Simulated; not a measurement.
Mt I, 109 electrons, occupied as [Rn] 5f14 6d6 7s2 7d1 (a chosen configuration; the ground configuration is not known). Method: Dirac Kohn-Sham, PBE, spin-unpolarised, spherical densities, finite nucleus; open shells fill j = l - 1/2 first; Fermi nuclear charge, rms radius 6.02 fm (estimated from 0.836 A^(1/3) + 0.57 fm); computed with a radial shooting solver on a logarithmic mesh with Libxc functionals.

Unscreened Slater integrals over Kohn-Sham orbitals (eV). Large and small components are both included. Empty in this configuration: 7d5/2.

integral,value
"F0(7d3/2,7d3/2)",2.3973
"F2(7d3/2,7d3/2)",1.2810
"F0(7d3/2,6d5/2)",3.0945
"F2(7d3/2,6d5/2)",0.29838
"G2(7d3/2,6d5/2)",0.049796
"G4(7d3/2,6d5/2)",0.040030
"F0(7d3/2,7s1/2)",3.0748
"G2(7d3/2,7s1/2)",0.067380
"F0(7d3/2,6d3/2)",3.0992
"F2(7d3/2,6d3/2)",0.26789
"G0(7d3/2,6d3/2)",0.039164
"G2(7d3/2,6d3/2)",0.047130
"F0(7d3/2,7d5/2)",2.3627
"F2(7d3/2,7d5/2)",1.2697
"G2(7d3/2,7d5/2)",1.2684
"G4(7d3/2,7d5/2)",0.83710
"F0(6d5/2,6d5/2)",12.625
"F2(6d5/2,6d5/2)",6.6310
"F4(6d5/2,6d5/2)",4.4000
"F0(6d5/2,7s1/2)",10.683
"G2(6d5/2,7s1/2)",4.1001
"F0(6d5/2,6d3/2)",13.074
"F2(6d5/2,6d3/2)",6.8554
"G2(6d5/2,6d3/2)",6.8210
"G4(6d5/2,6d3/2)",4.5360
"F0(6d5/2,7d5/2)",2.9915
"F2(6d5/2,7d5/2)",0.27186
"F4(6d5/2,7d5/2)",0.080302
"G0(6d5/2,7d5/2)",0.042631
"G2(6d5/2,7d5/2)",0.050635
"G4(6d5/2,7d5/2)",0.039953
"F0(7s1/2,7s1/2)",9.6367
"F0(7s1/2,6d3/2)",10.914
"G2(7s1/2,6d3/2)",3.6907
"F0(7s1/2,7d5/2)",2.9715
"G2(7s1/2,7d5/2)",0.048098
"F0(6d3/2,6d3/2)",13.581
"F2(6d3/2,6d3/2)",7.1637
"F0(6d3/2,7d5/2)",2.9963
"F2(6d3/2,7d5/2)",0.24532
"G2(6d3/2,7d5/2)",0.050811
"G4(6d3/2,7d5/2)",0.039247
"F0(7d5/2,7d5/2)",2.3304
"F2(7d5/2,7d5/2)",1.2618
"F4(7d5/2,7d5/2)",0.83507

The run behind this took 0.25 s on one thread (processor not recorded).
